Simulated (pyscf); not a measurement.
Hydrogen shift: H₃C–GaH–O• (SMILES [CH3][GaH][O]) -> [H₃C–Ga–OH]• (SMILES [CH3][Ga][OH])

Gas phase, doublet surface, charge 0. Bonds broken: Ga1–H3. Bonds formed: O2–H3. Structures and frequencies: ωB97X-D3(BJ)/def2-SVP in PySCF. MP2 and CC: frozen core, UHF for open shells. ΔMP2 is the change of the MP2 total energy from the triple- to the quadruple-zeta basis.

Transition state (Å):

```xyz
7

Ga     0.1951     0.4339     0.1846
O      1.5511     1.3559    -0.4542
H      1.0589     1.6193     0.9455
C     -1.1227    -0.9542    -0.1662
H     -0.9062    -1.4524    -1.1232
H     -1.1101    -1.7008     0.6419
H     -2.1280    -0.5083    -0.2129
```

One imaginary mode, 1469i cm⁻¹; descent along it reached the two sides named.

```json
[
 {"bond": "Ga1–H3", "change": "breaks", "reactant side (Å)": "1.559", "saddle": "1.652", "product side": "2.390"},
 {"bond": "O2–H3", "change": "forms", "reactant side (Å)": "2.8", "saddle": "1.507", "product side": "0.964"}
]
```

Electronic energies relative to the reactant's lowest minimum found (kcal/mol):

| level | barrier | reaction energy | reverse barrier |
|---|---|---|---|
| ωB97X-D3(BJ)/def2-TZVP | 21.8 | -34.2 | 56.0 |
| PBE/def2-TZVP | 10.7 | -38.3 | 49.0 |
| r²SCAN/def2-TZVP | 16.2 | -35.6 | 51.9 |
| B3LYP-D3(BJ)/def2-TZVP | 18.6 | -36.2 | 54.7 |
| PBE0-D3(BJ)/def2-TZVP | 18.0 | -36.7 | 54.7 |
| M06-2X/def2-TZVP | 20.9 | -40.8 | 61.7 |
| ωB97M-D3(BJ)/def2-TZVP | 20.6 | -36.8 | 57.4 |
| HF/def2-TZVP | 43.9 | -20.7 | 64.6 |
| MP2/def2-QZVPP | 21.2 | -45.4 | 66.6 |
| CCSD/def2-TZVPP | 23.4 | -35.1 | 58.5 |
| CCSD(T)/def2-TZVPP | 19.7 | -36.7 | 56.4 |
| CCSD(T)/def2-TZVPP + ΔMP2(QZVPP) | 18.7 | -37.6 | 56.3 |

With CCSD(T)/def2-TZVPP + ΔMP2(QZVPP) energies and thermal terms (ideal gas, 1 atm, RRHO with modes under 100 cm⁻¹ raised to 100, one conformer, R ln 2 for chiral ones without a mode under 150 cm⁻¹), in kcal/mol:

| T (K) | ΔH‡ | ΔG‡ | ΔH |
|---|---|---|---|
| 298 | 17.3 | 17.5 | -35.1 |
| 600 | 16.9 | 17.8 | -35.1 |
| 1200 | 16.0 | 19.0 | -35.4 |

The product's structure keeps one soft imaginary mode, 12i cm⁻¹.

H₃C–GaH–O• lies 12.7 kcal/mol over its isomer •H₂C–GaH–OH (electronic energy, ωB97M-D3(BJ)/def2-TZVP). This is the saddle that the search found; another between the same sides may lie lower. The CCSD(T) − MP2 part came from the unnamed code, without density fitting, on the same reference. The frozen core leaves the outer d or s,p core shells of the metals and heavy elements correlated in the MP2 and CC values, and def2-TZVPP describes them poorly, which can shift differences by a few kcal/mol. Elements up to Kr have no core potential and no relativistic terms here.
